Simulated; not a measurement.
Results of a calculation; reference values are marked as such.
Effect of the nuclear size on neutral francium, [Rn] 7s1. Level of theory: Dirac Kohn-Sham, BLYP, spin-unpolarised, spherical densities, finite nucleus; Fermi nuclear charge, rms radius 5.6951 fm (a radial shooting solver on a logarithmic mesh with Libxc functionals). The rms radius is varied about that value; shifts are against it.

rms radius (fm)	total energy shift (eV)	density at nucleus (e/bohr^3)	1s1/2 shift (meV)	2s1/2 shift (meV)	5p1/2 shift (meV)	6s1/2 shift (meV)	6p1/2 shift (meV)	7s1/2 shift (meV)	7p1/2 (empty) shift (meV)
4.613	-77.8	4.54e+06	-30600	-4890	0.275	-10.3	1.06	-0.519	0.288
5.2281	-34.6	4.266e+06	-13600	-2170	0.118	-4.60	0.472	-0.231	0.128
5.6951	0	4.088e+06	0.000	0.000	0.000	0.000	0.000	0.000	0.000
6.071	28.9	3.96e+06	11400	1810	-0.094	3.84	-0.394	0.193	-0.107
6.9708	102	3.696e+06	40000	6390	-0.312	13.5	-1.38	0.678	-0.377

Slopes of the eigenvalues against <r^2> in GHz/fm^2, as finite differences over the two radii next to the reference (eigenvalue slopes, not the field-shift constants of lines): 1s1/2 633000, 2s1/2 101000, 5p1/2 -5.38, 6s1/2 214, 6p1/2 -22.0, 7s1/2 10.8, 7p1/2 (empty) -5.97.

Run times: 5 timed runs behind this took 0.21 to 0.22 s of wall time each (median 0.22 s), on one thread (processor not recorded).
